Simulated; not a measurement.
Question: Ionisation of neutral mendelevium, [Rn] 5f13 7s2, to [Rn] 5f13 7s1 as the strength of local exchange is varied. Method: scalar-relativistic Kohn-Sham, Slater X-alpha exchange (alpha = 2/3 is LDA exchange), no correlation, spin-polarised, spherical densities, point nucleus; open shells are filled with parallel spins first (spin-orbit coupling, left out, can overturn this in heavy ions); computed with a radial shooting solver on a logarithmic mesh with Libxc functionals.

| alpha | E(Md) (hartree) | exchange (hartree) | IE (eV) | -e of the level emptied (eV) | <r> of it (bohr) |
|---|---|---|---|---|---|
| 0.667 | -35626.1304 | -533.7718 | 5.787 | 3.408 (7s) | 3.868 |
| 0.678 | -35635.0229 | -542.7203 | 5.839 | 3.461 (7s) | 3.856 |
| 0.84 | -35766.2628 | -675.0476 | 6.627 | 4.279 (7s) | 3.683 |
| 0.879 | -35797.9347 | -707.0551 | 6.825 | 4.487 (7s) | 3.644 |
| 0.96 | -35863.8102 | -773.7193 | 7.247 | 4.933 (7s) | 3.567 |
| x | -35662.5242 | -570.4088 | 5.999 | 3.626 (7s) | 3.818 |

Which alpha was used in the last row?

Answer: alpha = 0.712. NIST Atomic Spectra Database: 6.6 +/- 0.07 eV (semi-empirical). The Delta-SCF value meets it near alpha = 0.83. Open shells are spherical and high-spin; term and fine-structure splittings are not resolved. Spin-orbit splitting is averaged out at the scalar-relativistic level.

Run times: 12 timed runs behind this took 0.39 to 0.47 s of wall time each (median 0.42 s), on one thread (processor not recorded).
